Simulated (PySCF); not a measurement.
## From a computed spectrum to the compound

A species of 5 atoms with charge 1 has these harmonic modes (PBE0, small Gaussian bases with core potentials, PySCF 2.14.0):

```csv
cm⁻¹,km/mol,symmetry
45,9.1,a1
116,8.3,b1
118,0.0,a2
134,3.0,b2
197,2.6,a1
404,42.2,a1
407,143.3,b2
2266,347.7,b2
2272,92.9,a1
```

(1) Which species is it, and in which structure?

Answers

(1) [Pm(CN)2]+ (singlet in the valence; each metal's 4f electrons, 4 of them, lie in its core potential, out of spins and levels):
```xyz
5

Pm    0.0000    0.0000   -0.4314
C     1.9050    0.0000    0.8768
N     2.9054    0.0000    1.4806
C    -1.9050    0.0000    0.8768
N    -2.9054    0.0000    1.4806
```
Ideal gas at 298.15 K and 1 bar: S = 376.1 J/(mol K), Cp = 85.7 J/(mol K), H − H(0 K) = 20.7 kJ/mol (rigid rotor, harmonic modes, spin degeneracy alone, that of the 4f electrons in the core included; the modes under 60 cm⁻¹ make these uncertain). An lcecp potential fixes the number of 4f electrons, so in runs with it no electron can move into or out of that shell.
 This is one of several that fit.

The PySCF run behind this (5 atoms in its input) took 27 s (wall time) on 2 threads of Arm Neoverse V2. The host was shared, so the time is rough.
